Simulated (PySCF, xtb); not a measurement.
Se(SH)(SMe) (CH4S2Se), SMILES CS[Se]S.

GFN2-xTB run with xtb 6.7.1 at its own geometry gives an orbital gap of 3.44 eV and a dipole moment of 1.01 D.

The structure is a stationary point at PBE-D3(BJ)/def2-SVP. The structure was generated by enumeration, and PubChem lists no compound with its InChIKey, so it may never have been made. The values are those of a single conformer.

What does M06-2X/def2-TZVP run with PySCF give? (Estimate from the structure and the level; the computed values follow.)

gap 7.34 eV (levels -8.08 and -0.75 eV), dipole 1.00 D.
